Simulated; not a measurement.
RuCO tetraethynylporphyrin (C29H12N4ORu), relaxed as a triplet with UKS PBE-D4/def2-SVP, starting from the PBE-D4/def2-SVP geometry of the neutral singlet. Force threshold 0.03 eV/Å.

In the def2 sets Ru takes a core potential; there is no spin–orbit coupling. Single mean-field runs in def2-SVP are fitted with def2-universal-jkfit. At PBE-D4/def2-SVP a singlet of charge 0 lies 1.55 eV below the triplet, each at its own geometry.

Start:

```xyz
47

C    -0.501    3.328   -5.119
C    -0.404    2.653   -4.100
C    -0.290    1.865   -2.914
C     0.979    1.309   -2.619
C     2.152    1.469   -3.446
C     3.167    0.782   -2.832
C     2.614    0.203   -1.630
N     1.276    0.529   -1.519
C     3.345   -0.594   -0.716
C     4.727   -0.817   -0.997
C     5.914   -1.010   -1.239
C     2.809   -1.199    0.447
C     3.561   -2.040    1.349
C     2.696   -2.435    2.338
C     1.417   -1.835    2.039
N     1.502   -1.090    0.879
C     0.250   -2.007    2.822
C     0.359   -2.811    3.997
C     0.452   -3.503    5.006
C    -1.021   -1.459    2.522
C    -2.211   -1.678    3.311
C    -3.227   -0.993    2.695
C    -2.657   -0.355    1.531
N    -1.313   -0.656    1.437
C    -3.387    0.446    0.620
C    -4.775    0.649    0.888
C    -5.967    0.823    1.117
C    -2.852    1.048   -0.545
C    -3.620    1.832   -1.484
C    -2.755    2.228   -2.472
C    -1.459    1.686   -2.135
N    -1.538    0.964   -0.961
H    -0.587    3.924   -6.017
H     2.177    2.034   -4.383
H     4.206    0.661   -3.156
H     6.960   -1.179   -1.452
H     4.618   -2.295    1.223
H     2.891   -3.083    3.198
H     0.535   -4.112    5.895
H    -2.250   -2.291    4.217
H    -4.280   -0.922    2.987
H    -7.018    0.977    1.320
H    -4.691    2.037   -1.390
H    -2.962    2.829   -3.363
Ru    0.022    0.079    0.051
C     0.432    1.526    0.990
O     0.704    2.483    1.611
```

(1) Estimate the energy that the relaxation releases and the steps that it takes.

(2) Does the start keep its bonding and symmetry?

(3) Predict the relaxed structure.

Answers

(1) 2.2 kcal/mol, in 14 steps; 2.2 min on 2 threads of AMD EPYC 7R13 on a shared host and a share (18 GiB) of an NVIDIA H100 80GB HBM3. The force fell under the threshold at step 6, but the optimiser went on and released 0.019 eV more. No frequencies were taken in this run, so the end may be a saddle point.

(2) By distances, no bond broke or formed. The bond that changes most is C3–C4, from 1.42 to 1.44 Å (atoms count from 1). Point group C4v at the start, C2v at the end, both within 0.05 Å.

(3) 
```xyz
47

C    -0.331    3.890   -4.695
C    -0.280    3.057   -3.789
C    -0.219    2.106   -2.746
C     1.028    1.428   -2.534
C     2.175    1.539   -3.395
C     3.128    0.670   -2.902
C     2.568    0.060   -1.731
N     1.273    0.526   -1.531
C     3.256   -0.828   -0.865
C     4.583   -1.193   -1.236
C     5.724   -1.512   -1.559
C     2.764   -1.350    0.358
C     3.521   -2.151    1.277
C     2.718   -2.359    2.380
C     1.465   -1.708    2.111
N     1.500   -1.102    0.882
C     0.319   -1.754    2.974
C     0.476   -2.362    4.239
C     0.615   -2.887    5.346
C    -0.999   -1.327    2.600
C    -2.192   -1.601    3.354
C    -3.251   -1.105    2.620
C    -2.694   -0.508    1.441
N    -1.313   -0.668    1.440
C    -3.432    0.205    0.461
C    -4.846    0.263    0.634
C    -6.064    0.308    0.779
C    -2.891    0.903   -0.649
C    -3.644    1.716   -1.559
C    -2.736    2.297   -2.421
C    -1.437    1.809   -2.046
N    -1.540    0.961   -0.973
H    -0.374    4.626   -5.486
H     2.231    2.184   -4.277
H     4.129    0.465   -3.294
H     6.728   -1.793   -1.844
H     4.543   -2.502    1.102
H     2.943   -2.924    3.291
H     0.737   -3.342    6.318
H    -2.215   -2.128    4.314
H    -4.319   -1.134    2.860
H    -7.137    0.348    0.907
H    -4.732    1.833   -1.536
H    -2.928    2.981   -3.254
Ru    0.020    0.072    0.047
C     0.429    1.516    0.983
O     0.700    2.473    1.603
```
Bond lengths: 28 × C–C 1.23 to 1.44 Å; 8 × C–N 1.37 to 1.39 Å; 4 × N–Ru 2.07 Å; 1 × C–Ru 1.77 Å; 1 × C–O 1.17 Å; 12 × C–H 1.08 to 1.09 Å.
